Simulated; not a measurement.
Reactions of `C#C[SiH](OC)OC`.

Isolated molecules relaxed with PBE0-D4/def2-TZVP; ΔE leaves out vibrations. CBS: MP2 limit from def2 TZ/QZ plus the TZ coupled-cluster correction, frozen cores. This one scheme is used for every species. Elements past krypton have def2 core potentials. For Br, Ga, Hf, I, In, Zr outer-core shells are correlated without core-valence functions, which leaves a few kJ/mol of doubt a bond. Scalar relativity is left out up to krypton. Each species was taken in one conformer, which may not be the lowest.

```
                                                                                 reaction  MP2/CBS(def2) (kcal/mol)
`C#C[SiH](OC)OC` + `[OH][Hf]([F])([F])[Br]` → `CO[SiH](Br)OC` + `C#[C][Hf]([OH])([F])[F]`                      16.0
                      `C#C[SiH](OC)OC` + `N#[C][InH2]` → `CO[SiH](C#N)OC` + `C#[C][InH2]`                       4.7
                                  `C#C[SiH](OC)OC` + `C#N` → `CO[SiH](C#N)OC` + acetylene                       1.0
                      `C#C[SiH](OC)OC` + `C[SiH](Cl)I` → `CO[SiH](I)OC` + `C#C[SiH](C)Cl`                      -1.8
    `C#C[SiH](OC)OC` + `[F][Zr]([F])([F])[F]` → `CO[SiH](F)OC` + `C#[C][Zr]([F])([F])[F]`                       7.6
            `C#C[SiH](OC)OC` + `[CH3][AlH][SiH2]S` → `C#C[SiH](C)OC` + `C[O][AlH][SiH2]S`                      -9.4
                            `C#C[SiH](OC)OC` + `C=CCOC=O` → `C=CC[SiH](OC)OC` + `C#COC=O`                      21.0
                               `C#C[SiH](OC)OC` + `N[SiH3]` → `C#CN[SiH3]` + `CO[SiH2]OC`                      24.3
            `C#C[SiH](OC)OC` + `[F][Ga]([F])[Cl]` → `CO[SiH](Cl)OC` + `C#[C][Ga]([F])[F]`                      -0.9
                          `C#C[SiH](OC)OC` + `OC1(F)BC1` → `C#C[SiH](F)OC` + `COC1(O)BC1`                     -17.3
```

(1) Give the CCSD(T)/CBS values in the same order. (An estimate is asked.)

Largest T1 diagnostic: 0.018, for `[F][Zr]([F])([F])[F]`.

Answers

(1) The program gave: 15.8, 4.9, 0.8, -1.6, 6.8, -8.9, 21.4, 23.8, -0.6, -16.4 kcal/mol.

Wall-clock times of runs on species here (3 to 20 atoms): PBE0-D4/def2-TZVP relaxation (30 runs), 1.3 s to 2.6 min each on 2 to 4 threads, plus one NVIDIA H100 GPU for 8 of the runs; PBE0-D4/def2-TZVP vibrational analysis (20 runs), 3.6 s to 3.9 min each on 2 to 4 threads, plus one NVIDIA H100 GPU for one of the runs. They ran on various AMD EPYC, Arm Neoverse and Intel Xeon processors (where recorded). Some hosts and some GPUs were shared, so the times are rough. The program was a development build.
